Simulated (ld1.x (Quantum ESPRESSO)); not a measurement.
# Logarithmic derivatives: Cm, RRKJ

| Property | Result |
| --- | --- |
| Element | curium (Cm) |
| Generator | ld1.x (Quantum ESPRESSO) 7.5 |
| Type | norm-conserving RRKJ (Kleinman–Bylander form) |
| Functional | BLYP |
| Relativity | scalar-relativistic |
| Frozen core | [Rn] |
| Valence charge | 10 |
| Reference configuration | 5f7 6d1 7s1.75 7p0.25 |
| Partial waves | 7p (bound): rc 3.60 bohr; 6d (bound): rc 3.85 bohr; 5f (bound): rc 1.50 bohr; 7s (bound): rc 3.25 bohr |
| Local potential | the s channel |
| Core correction | a·sin(br)/r model core, default radius (core density twice the valence density) |

The phase is arctan(r·u′/u) with u = r·R(r), unwrapped; energies in Ry, scanned from -3 to 5 Ry. A pole is an energy at which the radial function vanishes at the test radius. The pseudo phase is shifted by a multiple of π to meet the all-electron one at the reference energy, and phase errors are pseudo minus all-electron; the curves can meet again beyond the range given. Levels narrower than the energy grid can be missing from the lists of poles. n/a: not evaluated, since a narrow level or a reset projector energy made the automatic matching unsafe.

```
channel  radius (bohr)  reference energy (Ry)  poles, all-electron  poles, pseudo  unbroken range about the reference energy with phases within 0.05 rad  phase error 1 Ry above the reference energy (rad)
      s           4.18                  -0.34           0.21, 3.66     0.20, 2.85                                                              below 1.0                                             -0.013
      p           4.18                  -0.09    -1.91, 1.11, 4.95     0.93, 3.85                                                            -1.8 to 1.0                                             -0.042
      d           4.18                  -0.16           0.06, 2.61     0.07, 3.05                                                              below 0.7                                             +0.087
      f           4.18                  -0.51           1.78, 4.91           2.29                                                                    n/a                                                n/a
```

Phases in the s channel:

```
E (Ry)  all-electron  pseudo
 -3.00         1.419   1.419
 -2.76         1.411   1.411
 -2.52         1.402   1.401
 -2.28         1.390   1.390
 -2.04         1.376   1.375
 -1.80         1.357   1.357
 -1.56         1.332   1.331
 -1.32         1.295   1.294
 -1.08         1.234   1.233
 -0.84         1.110   1.108
 -0.60         0.714   0.711
 -0.36        -0.759  -0.759
 -0.12        -1.367  -1.368
  0.12        -1.534  -1.537
  0.36        -1.620  -1.626
  0.60        -1.685  -1.696
  0.84        -1.751  -1.774
  1.08        -1.839  -1.897
  1.32        -1.997  -2.195
  1.56        -2.412  -3.326
  1.80        -3.559  -4.251
  2.04        -4.234  -4.491
  2.28        -4.448  -4.593
  2.52        -4.546  -4.653
  2.76        -4.604  -4.697
  3.00        -4.643  -4.736
  3.24        -4.673  -4.776
  3.48        -4.697  -4.827
  3.72        -4.718  -4.913
  3.96        -4.737  -5.151
  4.20        -4.757  -6.627
  4.44        -4.778  -7.529
  4.68        -4.802  -7.692
  4.92        -4.833  -7.760
```

The run behind this needed 2.9 s of wall time on one thread (processor not recorded).
